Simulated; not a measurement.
Program: an electronic-structure code.

Input file:

```yaml
crystal:
  periodic: [false, false, false]
  atoms:
    - { symbol: Ge, position_ang: [0.470076, 0.065073, 0.005639] }
    - { symbol: Cl, position_ang: [0.847765, 0.420939, 2.030742] }
    - { symbol: F, position_ang: [1.928483, -0.094535, -0.829297] }
    - { symbol: F, position_ang: [-0.362375, 1.320909, -0.745487] }
    - { symbol: F, position_ang: [-0.370344, -1.373731, -0.252401] }
    - { symbol: S, position_ang: [-3.099131, 0.180124, 1.324815] }
    - { symbol: H, position_ang: [-3.418457, -0.449091, 0.192245] }
    - { symbol: H, position_ang: [-3.046117, -0.942487, 2.046042] }
basis:
  gaussian: { orbitals: def2-SVP }
hamiltonian:
  xc: hf
neb:
  order_check: false
  images: 0
  f_tol: 0.05
  max_iterations: 8
  climbing: true
  final_atoms:
    - { symbol: Ge, position_ang: [-0.78161619, -0.15198635, -0.32639274] }
    - { symbol: Cl, position_ang: [-0.23170298, 0.71970582, 3.18975197] }
    - { symbol: F, position_ang: [0.34656831, -1.05989934, 0.56231677] }
    - { symbol: F, position_ang: [-0.05948584, 1.36541942, -0.51221478] }
    - { symbol: F, position_ang: [-0.81285007, -0.84283149, -1.87553457] }
    - { symbol: S, position_ang: [-2.78215202, -0.14793298, 0.51006845] }
    - { symbol: H, position_ang: [-3.33215732, -0.57059668, -0.63384907] }
    - { symbol: H, position_ang: [0.60329609, -0.1846774, 2.85815197] }
  initial_path:
    images:
      - { positions_ang: [[0.470076, 0.065073, 0.005639], [0.847765, 0.420939, 2.030742], [1.928483, -0.094535, -0.829297], [-0.362375, 1.320909, -0.745487], [-0.370344, -1.373731, -0.252401], [-3.099131, 0.180124, 1.324815], [-3.418457, -0.449091, 0.192245], [-3.046117, -0.942487, 2.046042]] }
      - { positions_ang: [[0.23638065, 0.01806031, 0.00242786], [0.42564464, 0.2037816, 2.29995569], [1.75724683, -0.08684871, -0.69485158], [-0.55515648, 1.34111412, -0.65693101], [-0.59965468, -1.37648185, -0.4020695], [-2.75751306, 0.11378155, 1.06423654], [-3.30783707, -0.62826191, 0.10466248], [-2.24921083, -0.45794411, 2.05486752]] }
      - { positions_ang: [[0.0026853, -0.02895238, -0.00078328], [0.00352428, -0.01337581, 2.56916937], [1.58601066, -0.07916241, -0.56040615], [-0.74793796, 1.36131925, -0.56837503], [-0.82896536, -1.3792327, -0.55173799], [-2.41589512, 0.0474391, 0.80365808], [-3.19721714, -0.80743281, 0.01707997], [-1.45230466, 0.02659877, 2.06369304]] }
      - { positions_ang: [[-0.38946544, -0.09046936, -0.16358801], [-0.11408935, 0.35316501, 2.87946067], [0.96628949, -0.56953088, 0.00095531], [-0.4037119, 1.36336933, -0.5402949], [-0.82090771, -1.1110321, -1.21363628], [-2.59902357, -0.05024694, 0.65686327], [-3.26468723, -0.68901475, -0.30838455], [-0.42450428, -0.07903931, 2.4609225]] }
      - { positions_ang: [[-0.78161619, -0.15198635, -0.32639274], [-0.23170298, 0.71970582, 3.18975197], [0.34656831, -1.05989934, 0.56231677], [-0.05948584, 1.36541942, -0.51221478], [-0.81285007, -0.84283149, -1.87553457], [-2.78215202, -0.14793298, 0.51006845], [-3.33215732, -0.57059668, -0.63384907], [0.60329609, -0.1846774, 2.85815197]] }
```

Run as:

```bash
$ dft run input.yaml --threads 2 --pin off --max-ram 3072MiB --backend cpu --events-out ev --progress --plain --runs-dir out
```

Task: What happens when this is run?

Result: The input was rejected before any iteration.

```
Error: 2 input errors — fix all and re-run
  1. invalid value for `neb.images`: must be ≥ 1; got 0
  2. invalid value for `neb.initial_path`: its number of entries is 5 where neb.images is 0 — a listed band holds both endpoints and every movable image in path order, neb.images + 2 = 2 entries, and is never re-spaced: set neb.images to 3, or list 2 entries
```

Timing: the run behind this (8 atoms in its input) lasted 0.03 s of wall time on 2 threads of Arm Neoverse V1. The host was shared, and the program was a development build.
